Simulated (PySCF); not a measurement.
# Molecular orbitals of AtCl⁺

PBE0 at R = 2.383 Å; basis At def2-SVP with ECP60, Cl def2-SVP; scalar-relativistic core potentials; PySCF 2.14. State: ²Π (doublet), unpaired electrons π ↑. Only the outer orbitals are listed, counted within each symmetry, core potentials removing the inner ones.

| spin | orbital | occ. | ε (eV) | on At (%) | main shells (%) |
| --- | --- | --- | --- | --- | --- |
| α | 7σ | 1 | -31.38 | 50 | 48 At s, 47 Cl s |
| α | 8σ | 1 | -28.35 | 51 | 49 At s, 49 Cl s |
| α | 9σ | 1 | -18.51 | 40 | 56 Cl p, 37 At p |
| α | 4π | 1 | -17.31 | 41 | 59 Cl p, 40 At p |
| α | 4π | 1 | -16.71 | 31 | 69 Cl p, 30 At p |
| α | 5π | 1 | -15.24 | 61 | 60 At p, 39 Cl p |
| α | 5π | 1 | -14.42 | 70 | 70 At p, 30 Cl p |
| α | 10σ | 0 | -10.35 | 64 | 59 At p, 37 Cl p |
| α | 11σ | 0 | -0.23 | 99 | 80 At s, 18 At d |
| α | 6π | 0 | 1.02 | 92 | 91 At d |
| β | 7σ | 1 | -30.92 | 44 | 53 Cl s, 41 At s |
| β | 8σ | 1 | -27.69 | 58 | 56 At s, 42 Cl s |
| β | 9σ | 1 | -18.31 | 38 | 58 Cl p, 35 At p |
| β | 4π | 1 | -16.56 | 27 | 72 Cl p, 26 At p |
| β | 4π | 1 | -16.20 | 25 | 75 Cl p, 24 At p |
| β | 5π | 1 | -14.15 | 74 | 73 At p, 26 Cl p |
| β | 5π | 0 | -12.27 | 76 | 76 At p, 24 Cl p |
| β | 10σ | 0 | -10.08 | 66 | 61 At p, 34 Cl p |
| β | 11σ | 0 | 0.23 | 98 | 84 At s, 14 At d |

Which are the highest filled and the lowest empty level, where do they sit, and how wide is the gap?

Highest filled β 5π at -14.15 eV (in %: 73 At p, 26 Cl p); lowest empty β 5π at -12.27 eV (in %: 76 At p, 24 Cl p); the gap at PBE0 is 1.88 eV. Both belong to one degenerate shell, split only by its one-sided filling, so this is no excitation gap.

The bond order (Mayer) is 1.41. The ⟨S²⟩ is 0.752, the charge on At (Mulliken, basis-dependent) is 0.92 and the charge on At (Löwdin, basis-dependent) is 0.82. The dipole moment (positive dipole points towards Cl; it is taken about the centre of mass and depends on that origin) is -0.52 D, the polarisability along the bond is 60.8 bohr³ and the polarisability across the bond is 22.6 bohr³.

These are scalar-relativistic numbers at best; spin–orbit coupling would shift them, the dissociation energy most. The state was picked by a PBE0 search and need not be the measured ground state.
